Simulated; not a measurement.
Cartesian coordinates (Å):
```xyz
11

N     -1.9422     0.0309     0.1924
B     -0.6007     0.1631     0.5389
C      0.5558    -0.3304    -0.4129
N      1.7534     0.5181    -0.3102
H     -2.6977     0.2983     0.8007
H     -2.2519    -0.3365    -0.6935
H     -0.3450     0.6315     1.6122
H      0.7490    -1.3903    -0.1618
H      0.2233    -0.3324    -1.4570
H      2.5496     0.0930    -0.7701
H      2.0063     0.6549     0.6612
```
Charge 0, spin multiplicity 1.

The numbers are results of an electronic-structure code with frozen-core CCSD(T)/cc-pVTZ // B3LYP-D3(BJ)/def2-TZVP, not measurements.

```json
{
  "HF energy": "-175.62777 Ha",
  "MP2 correlation energy": "-0.70975 Ha"
}
```

Question: Estimate the CCSD correlation energy, the (T) correction, the total energy and the T1 diagnostic.

Answer: 
```
Property                         Value
-----------------------  -------------
CCSD correlation energy    -0.74647 Ha
(T) correction             -0.02837 Ha
CCSD(T) total energy     -176.40261 Ha
T1 diagnostic                    0.011
```
